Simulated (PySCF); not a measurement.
## Partial charges of (Me)3Zr-O-SiH3

Compound: (Me)3Zr-O-SiH3, C₃H₁₂OSiZr (singlet state).
Geometry (PBE0-D3(BJ)/def2-SVP, Å), atoms numbered from 1 in this order:
```
atom  x, y, z in Å
Zr1    0.0600    0.1823   -0.3305
C2     0.9738   -1.2276   -1.7831
C3    -1.8438    0.9309   -1.1966
C4     1.4353    1.9071   -0.0907
O5    -0.2480   -0.7003    1.3674
Si6   -0.5299   -1.4620    2.8163
H7     2.0547   -1.3659   -1.5959
H8     0.8674   -0.8286   -2.8100
H9     0.5065   -2.2285   -1.7689
H10   -2.1527    1.8873   -0.7349
H11   -2.6840    0.2231   -1.0815
H12   -1.7148    1.1163   -2.2800
H13    1.1773    2.6896   -0.8301
H14    1.4102    2.3758    0.9087
H15    2.4802    1.6017   -0.2879
H16    0.7616   -1.9196    3.4086
H17   -1.1950   -0.5189    3.7641
H18   -1.4152   -2.6456    2.6029
```

Density: PBE0/pcSseg-1 (def2-TZVP on Zr) (PySCF); schemes: Mulliken and ESP-fitted. Isolated species at its PBE0-D3(BJ)/def2-SVP geometry, gas phase. Atoms past krypton carry effective core potentials; spin–orbit coupling is left out.

Q: Atoms with like bonding are taken together and averaged. Do the Mulliken and ESP-fitted schemes agree on where the charge is highest?

A: All schemes agree: Mulliken Zr1 (+1.286); ESP-fitted Zr1 (+1.565).

Q: At which atom do the 2 schemes differ most?

A: At Zr1: from +1.286 (Mulliken) to +1.565 e (ESP-fitted), 0.279 e apart.

Q: Tabulate the Mulliken and ESP-fitted charges.

A: In e; atoms taken as equivalent share a row and are averaged (×n: the atom named and its like, n in all):

| atom | environment | Mulliken | ESP-fitted |
| --- | --- | --- | --- |
| Zr1 | zirconium bonded to 3 C and O | +1.286 | +1.565 |
| C2/C3/C4 | carbon bonded to Zr and 3 H | -0.757 | -0.887 |
| O5 | oxygen bonded to Si and Zr | -0.802 | -0.666 |
| Si6 | silicon bonded to O and 3 H | +0.707 | +0.574 |
| H7 (×9) | hydrogen on C2 | +0.158 | +0.170 |
| H16/H17/H18 | hydrogen on Si6 | -0.113 | -0.113 |

Mean size of the charges over all atoms: ESP-fitted 0.407 e, Mulliken 0.379 e. Each set sums to the total charge, 0, to within 0.001 e. The Mulliken scheme gives each basis function's population to the atom it is centred on and halves the overlap population of two atoms between them. The ESP scheme fits charges at the nuclei, held to the total charge, to the electrostatic potential on points at 1.4 to 2.0 times the van der Waals radii.

Some averages cover members that differ in this geometry: C2/C3/C4, ESP-fitted -0.898 to -0.873 e.

Q: How many electrons does the Mulliken scheme count on Si6?

A: Z − q = 14 − (+0.707) = 13.293.

Q: Sum the charges by element, for elements with more than one atom.

A: 
```json
{"element": "C", "atoms": "3", "Mulliken": "-2.271", "ESP-fitted": "-2.660"}
{"element": "H", "atoms": "12", "Mulliken": "+1.080", "ESP-fitted": "+1.188"}
```

Cost: the PBE0/pcSseg-1 Zr:def2-TZVP NMR shielding run behind this (18 atoms in its input) needed 35 s of wall time on one thread of Arm Neoverse V2, with a peak memory of 1.1 GiB. The host was shared with other jobs, which can slow a run.
